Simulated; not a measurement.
The numbers below are computed, except where a source is named.
Correlation energies from several functionals, in hartree. Species: Zn [Ar] 3d10 4s2; Te4+ [Kr] 4d10 5s2; Cs [Xe] 6s1; Rb [Kr] 5s1; At2+ [Hg] 6p3. Code: a radial shooting solver on a logarithmic mesh with Libxc functionals. Model: non-relativistic Kohn-Sham, exchange-only PBE, spin-polarised, spherical densities, point nucleus. Every spin shell is full or empty, so the densities are truly spherical. Functionals are evaluated on that one density, not self-consistently.

| functional | Zn | Te4+ | Cs | Rb | At2+ |
|---|---|---|---|---|---|
| PW92 | -2.6508 | -4.7775 | -5.2557 | -3.3429 | -8.7615 |
| VWN5 | -2.6631 | -4.7984 | -5.2780 | -3.3580 | -8.7972 |
| PZ | -2.6467 | -4.7767 | -5.2563 | -3.3410 | -8.7680 |
| Wigner | -1.5837 | -2.5930 | -2.9008 | -1.9268 | -4.4373 |
| Chachiyo | -2.6098 | -4.7178 | -5.1884 | -3.2953 | -8.6672 |
| LYP | -1.4290 | -2.5128 | -2.7790 | -1.7818 | -4.5284 |
| P86 | -1.5934 | -2.9993 | -3.3541 | -2.0476 | -5.8011 |
| AM05 | -2.4394 | -4.4548 | -4.9020 | -3.0903 | -8.2678 |
| OP (B88) | -1.3738 | -2.4453 | -2.6977 | -1.7190 | -4.4392 |
| TPSS | -1.4032 | -2.6467 | -2.9537 | -1.7986 | -5.1582 |
| revTPSS | -1.4275 | -2.6755 | -2.9893 | -1.8259 | -5.2001 |
| r2SCAN | -1.4325 | -2.6543 | -2.9698 | -1.8120 | -5.2091 |
| B95 | -1.6738 | -3.2644 | -3.6109 | -2.1613 | -6.4272 |
| Tao-Mo | -1.3340 | -2.5584 | -2.8546 | -1.7172 | -5.0489 |

Run times: 5 timed runs behind this needed 0.27 to 0.43 s of wall time each (median 0.29 s), on one thread (processor not recorded).
